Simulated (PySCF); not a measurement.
Excited states between 380 and 750 nm. Vertical TDDFT excitations of isolated species (PySCF; the level stands beside each; core orbitals frozen in the response), one conformer each, no solvent. Atoms past krypton carry core potentials; spin–orbit coupling is left out.

1. `C#C[SiH2]CC`
2. `O=C1C=C(CO)C(=O)C1`
3. `P#CN1CCCC1`
4. `ClC(Cl)(Br)Br`
5. `CN[SiH]1C[SiH2]C1`
6. `CC(=O)Oc1ccco1`
7. `[SiH3][In]([SiH3])[SiH3]`

Task: For which of them does the calculation put a singlet between 380 and 750 nm?

Result: 2 and 3.

1. (CAM-B3LYP/def2-SVPD on a GFN2-xTB geometry) 201 nm (f 0.000); 194 nm (f 0.004); 193 nm (f 0.001); 159 nm (f 0.136); 155 nm (f 0.018).
2. (PBE0/def2-SVPD on a GFN2-xTB geometry) 410 nm (f 0.000); 326 nm (f 0.000); 251 nm (f 0.045); 237 nm (f 0.005); 220 nm (f 0.251). S1 lies in the visible range (380 to 750 nm), at 410 nm, dark in the vertical dipole picture (f under 0.0005); light of that wavelength is violet, and its complementary colour is yellow-green; a Tamm–Dancoff triplet lies at 478 nm, without intensity as long as spin–orbit coupling is left out.
3. (wB97X-D/def2-SVPD on a GFN2-xTB geometry) 391 nm (f 0.000); 267 nm (f 0.022); 223 nm (f 0.001); 221 nm (f 0.036); 182 nm (f 0.479). S1 lies in the visible range (380 to 750 nm), at 391 nm, dark in the vertical dipole picture (f under 0.0005); light of that wavelength is violet, and its complementary colour is yellow-green; a Tamm–Dancoff triplet lies at 435 nm, without intensity as long as spin–orbit coupling is left out.
4. (B3LYP/def2-SVPD on a PBE0-D3(BJ)/def2-SVP geometry) 273 nm (f 0.003); 264 nm (f 0.000); 252 nm (f 0.002); 224 nm (f 0.010); 216 nm (f 0.000).
5. (CAM-B3LYP/def2-SVPD on a PBE0-D3(BJ)/def2-SVP geometry) 206 nm (f 0.001); 200 nm (f 0.002); 189 nm (f 0.003); 179 nm (f 0.013); 177 nm (f 0.010).
6. (CAM-B3LYP/def2-SVPD on a PBE0-D3(BJ)/def2-SVP geometry) 222 nm (f 0.305); 213 nm (f 0.001); 198 nm (f 0.000); 190 nm (f 0.035); 182 nm (f 0.023).
7. (CAM-B3LYP/def2-SVPD on a PBE0-D3(BJ)/def2-SVP geometry) 365 nm (f 0.000); 364 nm (f 0.000); 210 nm (f 0.298); 209 nm (f 0.309); 207 nm (f 0.001). No computed singlet lies in the visible range (380 to 750 nm); the lowest, at 365 nm, stands 0.13 eV above its violet end (3.26 eV); a Tamm–Dancoff triplet lies at 424 nm, without intensity as long as spin–orbit coupling is left out.

Wall-clock times: TDDFT wB97X-D/def2-SVPD (15 atoms), 34 s; TDDFT PBE0/def2-SVPD (15 atoms), 81 s; TDDFT CAM-B3LYP/def2-SVPD (4 runs, 13 to 17 atoms), 18 s to 1.8 min each; TDDFT B3LYP/def2-SVPD (5 atoms), 1.8 min. They ran on one thread of various AMD EPYC and Arm Neoverse processors (where recorded). Each time covers all that its run computed. Some hosts were shared with other jobs.
